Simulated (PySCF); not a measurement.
# Ionisation energy of Rn⁸⁰⁺ by level of theory

Rn⁸⁰⁺ [He] 2s2 2p2 [2p1/2^2, M_J = 0] → Rn⁸¹⁺ [He] 2s2 2p1 [2p1/2^1, M_J = 1/2], as a difference of total energies. Computed with PySCF 2.14 in an even-tempered Gaussian basis (16 s from 74 bohr⁻², ratio 2.4; 13 p from 97 bohr⁻², ratio 2.4; 5 d from 310 bohr⁻², ratio 2.6; 4 f from 470 bohr⁻², ratio 2.6), with the two-component X2C-1e Hamiltonian. Correlated levels: nothing frozen; the 22 highest virtual spinors dropped. "Screened" scales the spin-orbit matrix elements by Boettger's factors to mimic the two-electron term; Breit and QED terms are absent.

| method | ionisation energy (eV) |
| --- | --- |
| GHF (spin-free) | 24283.9 |
| GMP2 (spin-free) | 24284.3 |
| GHF (screened spin-orbit) | 26363.3 |
| GMP2 (screened spin-orbit) | 26365.4 |

How much does correlation contribute at GMP2 (screened spin-orbit)?

26365.4 − (26363.3) = 2.1 eV, measured against GHF (screened spin-orbit).

For this ion Breit and QED terms and the two-electron picture change, all absent here, outweigh the correlation shift from GHF to GMP2.

The spin-free rows relax to the high-spin LS determinant and lack the spin-orbit shift.

The labels give the starting determinants; with spin-orbit coupling the two ends relaxed to ⟨J²⟩ = 0.00, ⟨L²⟩ = 1.33, ⟨S²⟩ = 1.33 and ⟨J²⟩ = 0.75, ⟨L²⟩ = 2.00, ⟨S²⟩ = 0.75.

For comparison: 26310 ± 150 eV (theoretical estimate listed by NIST; NIST Atomic Spectra Database, ionization energies).
